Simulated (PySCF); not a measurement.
Consider `BBC` (CH6B2). Non-hydrogen atoms are numbered in `[BH2:1][BH:2][CH3:3]`.

Energies: PBE0-D3(BJ)/def2-TZVP (PySCF, density fitting, integration grid level 2) on PBE0-D3(BJ)/def2-SVP structures. Zero-point and thermal terms (298.15 K, 1 bar) come from unscaled PBE0-D3(BJ)/def2-SVP harmonic frequencies, with soft modes damped to free rotors in the entropy.

Problem. Rank these bonds by dissociation enthalpy, weakest first.
A. B2–C3
B. B1–B2
C. B2–H

Solution. C (312 kJ/mol), A (342 kJ/mol), B (425 kJ/mol).

Not ranked, since the method can't order them against a listed neighbour: B1–H (351 kJ/mol).

Problem. For B1–H, what are ΔE (electronic) and ΔG(298 K) of the homolysis?

Solution. ΔE = 371 and ΔG = 318 kJ/mol, beside ΔH = 351 kJ/mol. The radicals are `[BH]BC` and H•.

Known limits: the order of B2–C3 and B1–H is undecided: the gaps lie inside the method's error (some 10 kJ/mol, one structure a species).

---

Consider `CC(=[Se])CC#N` (C4H5NSe). Numbering: `[CH3:1][C:2](=[Se:3])[CH2:4][C:5]#[N:6]`

Level of theory: M06-2X/def2-TZVP single points in PySCF, grid level 3; every species was optimised with PBE0-D3(BJ)/def2-SVP. Zero-point and thermal terms (298.15 K, 1 bar) come from unscaled GFN2-xTB harmonic frequencies, with soft modes damped to free rotors in the entropy. These were taken at the GFN2-xTB minima.

Question: Rank these bonds by dissociation enthalpy, weakest first.
A. C2–C4
B. C1–C2

Answer: A (327 kJ/mol), B (382 kJ/mol).

Question: For C1–C2, what are ΔE (electronic) and ΔG(298 K) of the homolysis?

Answer: ΔE = 403 and ΔG = 332 kJ/mol, beside ΔH = 382 kJ/mol. The radicals are CH3• and `N#CC[C]=[Se]`.

Note: spin-orbit coupling is left out of the energies, which matters for open shells on the heavier atoms; atoms from Ga to Kr are treated without relativity; radicals beside a multiple bond are drawn in one resonance form, and their spin spreads.

---

Consider `COc1cc1=O` (C4H4O2). Atom numbers as in the mapped SMILES `[CH3:1][O:2][c:3]1[cH:4][c:5]1=[O:6]`.

Energies: M06-2X/def2-TZVP (PySCF, density fitting, integration grid level 3) on PBE0-D3(BJ)/def2-SVP structures. Thermal corrections: GFN2-xTB frequencies, unscaled, ideal gas at 298.15 K and 1 bar, quasi-RRHO entropy. These were taken at the GFN2-xTB minima.

Question: Rank these bonds by dissociation enthalpy, weakest first.
A. O2–C3
B. C1–H

Answer: A (383 kJ/mol), B (417 kJ/mol).

Not ranked, since the method can't order them against a listed neighbour: C4–H (418 kJ/mol).

Question: For C4–H, what are ΔE (electronic) and ΔG(298 K) of the homolysis?

Answer: ΔE = 442 and ΔG = 381 kJ/mol, beside ΔH = 418 kJ/mol. The radicals are `COc1[c]c1=O` and H•.

Known limits: the order of C1–H and C4–H is undecided: the gaps lie inside the method's error (some 10 kJ/mol, one structure a species).

Time and hardware: 3 timed runs behind this (inputs of 9 to 11 atoms) took 11 to 18 min of wall time each, on one thread of AMD EPYC or Intel Xeon at 2.7 GHz. The hosts were shared with other jobs, which can slow a run.
